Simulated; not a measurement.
The numbers below are computed, except where a source is named.
Md96+, 5 electrons, occupied as [He] 2s2 2p1. Level of theory: scalar-relativistic Kohn-Sham, BLYP, spin-polarised, spherical densities, finite nucleus; open shells are filled with parallel spins first (spin-orbit coupling, left out, can overturn this in heavy ions); Fermi nuclear charge, rms radius 5.89 fm (estimated from 0.836 A^(1/3) + 0.57 fm) (a radial shooting solver on a logarithmic mesh with Libxc functionals).

Radial electron density D(r) = 4 pi r^2 rho(r):

```
   r/bohr * D(r) (the largest magnitude, 142, reaches the edge; | marks zero)
 0.000547 |      *
0.0005973 |      *
0.0006575 |       *
0.0007179 |        *
0.0007903 |         *
 0.000863 |           *
0.0009499 |            *
 0.001037 |             *
 0.001142 |               *
 0.001247 |                 *
 0.001373 |                   *
 0.001499 |                     *
  0.00165 |                       *
 0.001816 |                         *
 0.001983 |                            *
 0.002183 |                              *
 0.002384 |                                 *
 0.002624 |                                    *
 0.002865 |                                      *
 0.003154 |                                         *
 0.003444 |                                           *
 0.003791 |                                              *
  0.00414 |                                                *
 0.004557 |                                                  *
 0.004976 |                                                    *
 0.005477 |                                                     *
 0.006029 |                                                      *
 0.006584 |                                                      *
 0.007247 |                                                     *
 0.007914 |                                                    *
 0.008711 |                                                  *
 0.009513 |                                                *
  0.01047 |                                             *
  0.01143 |                                         *
  0.01259 |                                     *
  0.01374 |                                  *
  0.01513 |                              *
  0.01665 |                           *
  0.01819 |                        *
  0.02002 |                      *
  0.02186 |                     *
  0.02406 |                     *
  0.02628 |                      *
  0.02892 |                       *
  0.03158 |                        *
  0.03477 |                         *
  0.03796 |                         *
  0.04179 |                        *
  0.04563 |                       *
  0.05023 |                    *
  0.05529 |                 *
  0.06038 |              *
  0.06646 |          *
  0.07258 |       *
  0.07989 |     *
  0.08724 |   *
  0.09603 | *
   0.1049 |*
   0.1154 |*
    0.126 *
   0.1387 *
   0.1515 *
   0.1668 *
```

D(r) has 2 maxima, at r = 0.00638, 0.0377 bohr, and minima at 0.0235 bohr, inside which lie 2.14 electrons.

Run time: the run behind this needed 0.08 s (wall time) on one thread (processor not recorded).
